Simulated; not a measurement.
Reactions of `[SiH3][O][Al]([Cl])[Br]`.

Calculated with an electronic-structure code (gas phase, PBE0-D4/def2-TZVP geometries, no zero-point term in ΔE). CCSD(T)/CBS is the MP2 limit (def2-TZVPP, def2-QZVPP) plus CCSD(T) − MP2 in def2-TZVPP, frozen cores. This one scheme is used for every species. Functionals use def2-TZVPP. For Br, Ga, Sc outer-core shells are correlated without core-valence functions, which leaves a few kJ/mol of doubt a bond. Scalar relativity is left out up to krypton. One conformer a species, not always the lowest.

```tsv
reaction	r2SCAN-D4 (eV)	CCSD(T)/CBS(def2) (eV)
`[SiH3][O][Al]([Cl])[Br]` + `CB(C)N` → `CB(C)N[SiH3]` + `[OH][Al]([Cl])[Br]`	0.70	0.70
`[SiH3][O][Al]([Cl])[Br]` + `FBF` → `FB(F)[SiH3]` + `[OH][Al]([Cl])[Br]`	1.29	1.38
`[SiH3][O][Al]([Cl])[Br]` + `Cl[BH][GaH2]` → `[SiH3][O][Al]([Cl])[GaH2]` + `ClBBr`	0.29	0.32
`[SiH3][O][Al]([Cl])[Br]` + `[F][Sc]([Cl])[Cl]` → `[Cl][Al]([Cl])[Br]` + `[F][Sc]([Cl])[O][SiH3]`	0.17	0.10
`[SiH3][O][Al]([Cl])[Br]` + `NC(=O)S` → `O=C(S)N[SiH3]` + `[OH][Al]([Cl])[Br]`	0.56	0.55
`[SiH3][O][Al]([Cl])[Br]` + `CCB(O)O` → `CCB(O)O[SiH3]` + `[OH][Al]([Cl])[Br]`	0.20	0.20
`[SiH3][O][Al]([Cl])[Br]` + `OC(O)[SiH3]` → `OC([SiH3])O[SiH3]` + `[OH][Al]([Cl])[Br]`	0.22	0.25
`[SiH3][O][Al]([Cl])[Br]` + `[OH][Ga]([OH])[OH]` → `[OH][Ga]([OH])[O][SiH3]` + `[OH][Al]([Cl])[Br]`	0.08	0.09
```

Largest T1 diagnostic: 0.015, for `NC(=O)S`.

Wall times of runs on species here: PBE0-D4/def2-TZVP vibrational analysis (16 runs), 14 s to 4.8 min each. They ran on 2 to 4 threads of various AMD EPYC, Arm Neoverse and Intel Xeon processors (where recorded), plus one NVIDIA H100 GPU for one of the runs. Some shared hosts and GPUs; development build.
